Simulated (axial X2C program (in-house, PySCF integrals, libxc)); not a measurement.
Spin–orbit effects down a group: molecules with S (ions), PBE0

Calculated with an in-house all-electron X2C program for linear molecules (integrals from PySCF), spin-free (one-electron X2C) or two-component (2c: spin–orbit coupling with atomic mean-field Coulomb and Gaunt terms, which also bring small scalar terms), in Dyall basis sets with cores contracted in-house; open shells are unrestricted.

Basis sets: Cs dyall-cv3z, Fr dyall-cv3z, H dyall-v3z, K dyall-cv3z, Li dyall-cv3z, Na dyall-cv3z, Rb dyall-cv3z, S dyall-av3z.

| molecule | spin-free state | Re (Å) | ωe (cm⁻¹) | De (eV) | 2c state | Re 2c (Å) | ωe 2c (cm⁻¹) | De 2c (eV) |
| --- | --- | --- | --- | --- | --- | --- | --- | --- |
| SH⁺ | M_S = 1, Λ = 0 | 1.372 | 2544.8 | 3.77 | Ω = 1 | 1.372 | 2544.3 | 3.77 |
| LiS⁺ | M_S = 1, Λ = 0 | 2.457 | 347.3 | 0.86 | Ω = 1 | 2.457 | 347.3 | 0.86 |
| NaS⁺ | M_S = 1, Λ = 0 | 2.843 | 180.8 | 0.56 | Ω = 1 | 2.843 | 180.8 | 0.56 |
| KS⁺ | M_S = 1, Λ = 0 | 3.312 | 116.9 | 0.34 | Ω = 1 | 3.312 | 116.9 | 0.34 |
| RbS⁺ | M_S = 1, Λ = 0 | 3.493 | 92.2 | 0.29 | Ω = 1 | 3.494 | 92.2 | 0.29 |
| CsS⁺ | M_S = 1, Λ = 0 | 3.711 | 78.3 | 0.24 | Ω = 1 | 3.711 | 78.4 | 0.24 |
| FrS⁺ | M_S = 1, Λ = 0 | 3.787 | 73.1 | 0.23 | Ω = 1 | 3.780 | 73.6 | 0.23 |

Fragments in 2c: S+ + H, S + Li+, S + Na+, K+ + S, Rb+ + S, Cs+ + S, Fr+ + S. Each entry is the lowest single determinant of a limited PBE0 search at one distance. De goes to single-determinant-based atoms at the same level (for ions the charge split of lowest energy) and is withheld (n/a) where an atom does not fit its ground term or J level. Main or longest-lived isotopes. One determinant is a doubtful description, or other states lie close, for SH⁺, LiS⁺, NaS⁺, KS⁺, RbS⁺, CsS⁺, FrS⁺; these need not be ground states, and all values refer to the states named. Some open-shell Ω = 0 determinants are out of reach, so the Ω given for SH⁺, LiS⁺, NaS⁺, KS⁺, RbS⁺, CsS⁺, FrS⁺ need not be the lowest component. With several unpaired electrons the Ω given is that of one determinant, not necessarily of the lowest component. Some light 2c atoms are not at their ground J level, so De misses part of their lowering (0.04 eV or less). The functionals have no current term, which raises determinants with orbital currents.

Timing: 14 timed runs behind this (inputs of 2 atoms) needed 1.1 to 7.7 s of wall time each (median 3.4 s), on one thread of various Arm Neoverse and Intel Xeon processors (where recorded). Some hosts were shared, so the times are rough.
